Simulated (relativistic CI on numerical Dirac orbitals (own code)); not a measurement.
Computed by Dirac-Coulomb-Breit CI, orbitals from a KLI potential per configuration, QED by a radiative potential, unscaled Slater integrals (own radial code, finite nucleus).

The strongest absorption lines from the ground level of an ion, among the configurations computed and to levels below about 13800 eV (vacuum wavelength in Å, gf): 1.2040 (0.054), 1.2444 (0.072), 1.6160 (0.13), 1.7326 (0.00029), 1.7708 (0.27), 2.7713 (0.00015), 6.4268 (0.96), 47.895 (0.044).

(1) Which ion is it?
A. Fm LXXXIX
B. Bh XCVI
C. Rn LXXV
D. Fm XCI

Results:

(1) A. Fm LXXXIX has 12 electrons and the ground level 3s2 1S_0; the strongest line goes to 3s 3p 1P°_1. The pattern of lines fixes the number of electrons, and along that sequence the line energies rise steadily with the charge (about as its square where n changes within one kind of shell, about linearly where n is kept but much faster in heavy ions where fine structure, which grows about as Z⁴, sets the gap, and irregularly where shells cross), which fixes Z. Configurations outside the model, such as inner-shell arrays, can give stronger lines. At this charge energies of transitions that change n are usually good to better than 1 %, and those within a shell (Δn = 0) to a few per cent.

LS names give the leading component of a level, which can be under half, so a name can repeat, a term be missing and a line seem to break the LS rules.

The calculation behind this took 0.47 s of wall time on one thread (processor not recorded).
